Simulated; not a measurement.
Values are calculated unless marked as measured or tabulated.
Xe2+, configuration [Kr] 4d10 5s2 5p4 (the NIST ground configuration). Code: a radial shooting solver on a logarithmic mesh with Libxc functionals. Model: scalar-relativistic Kohn-Sham, LDA (Slater exchange, Perdew-Wang correlation), spin-polarised, spherical densities, finite nucleus; open shells are filled with parallel spins first (spin-orbit coupling, left out, can overturn this in heavy ions); Fermi nuclear charge, rms radius 4.7859 fm.

Local quantities along the radius. ELF = 1/(1 + alpha^2) is the electron localisation function; alpha = (tau - tau_W)/tau_unif compares the Pauli kinetic energy density with that of the uniform gas (summed over spins); s = |grad rho|/(2 (3 pi^2)^(1/3) rho^(4/3)) is the reduced gradient; -r V(r) is the screened charge that the Kohn-Sham potential of spin up presents (atomic units). tau is taken from the large components.

| r (bohr) | ELF | alpha | s | -r V(r) |
|---|---|---|---|---|
| 0.0009278 | 0.999 | 0.02370 | 0.8216 | 53.74 |
| 0.001228 | 0.999 | 0.02365 | 0.7176 | 53.66 |
| 0.001637 | 0.999 | 0.02421 | 0.6388 | 53.54 |
| 0.002166 | 0.999 | 0.02552 | 0.5844 | 53.39 |
| 0.002866 | 0.999 | 0.02788 | 0.5479 | 53.19 |
| 0.003823 | 0.999 | 0.03196 | 0.5265 | 52.92 |
| 0.005058 | 0.999 | 0.03856 | 0.5199 | 52.57 |
| 0.006693 | 0.998 | 0.04977 | 0.5271 | 52.11 |
| 0.008855 | 0.995 | 0.06996 | 0.5493 | 51.52 |
| 0.01181 | 0.988 | 0.1109 | 0.5896 | 50.73 |
| 0.01563 | 0.962 | 0.1974 | 0.6457 | 49.76 |
| 0.02068 | 0.863 | 0.3985 | 0.7069 | 48.54 |
| 0.02758 | 0.576 | 0.8571 | 0.7181 | 46.99 |
| 0.03649 | 0.336 | 1.407 | 0.5692 | 45.15 |
| 0.04828 | 0.389 | 1.252 | 0.3385 | 42.94 |
| 0.06439 | 0.649 | 0.7355 | 0.2913 | 40.24 |
| 0.0852 | 0.750 | 0.5771 | 0.3992 | 37.20 |
| 0.1127 | 0.572 | 0.8652 | 0.5125 | 33.78 |
| 0.1492 | 0.326 | 1.438 | 0.3877 | 30.03 |
| 0.1989 | 0.537 | 0.9290 | 0.2172 | 25.94 |
| 0.2632 | 0.759 | 0.5642 | 0.3700 | 21.93 |
| 0.3483 | 0.582 | 0.8478 | 0.6508 | 18.11 |
| 0.4645 | 0.194 | 2.038 | 0.4526 | 14.44 |
| 0.6146 | 0.628 | 0.7691 | 0.2093 | 11.17 |
| 0.8132 | 0.751 | 0.5759 | 0.4740 | 8.309 |
| 1.085 | 0.446 | 1.114 | 0.7566 | 6.075 |
| 1.435 | 0.304 | 1.513 | 0.6688 | 4.618 |
| 1.899 | 0.675 | 0.6946 | 0.6896 | 3.703 |
| 2.512 | 0.760 | 0.5615 | 1.213 | 3.112 |
| 3.351 | 0.430 | 1.152 | 2.628 | 2.693 |
| 4.434 | 0.049 | 4.425 | 7.008 | 2.377 |
| 5.867 | 0.001 | 33.41 | 25.68 | 2.154 |

On this mesh the ELF has minima near r = 0.042, 0.15, 0.46, 1.2 bohr, which separate the shells, and maxima near 0.085 (0.75), 0.26 (0.76), 0.71 (0.76), 2.2 (0.77).

Cost: the run behind this took 0.2 s of wall time on one thread of Intel Xeon Platinum 8375C. The host was shared with other jobs.
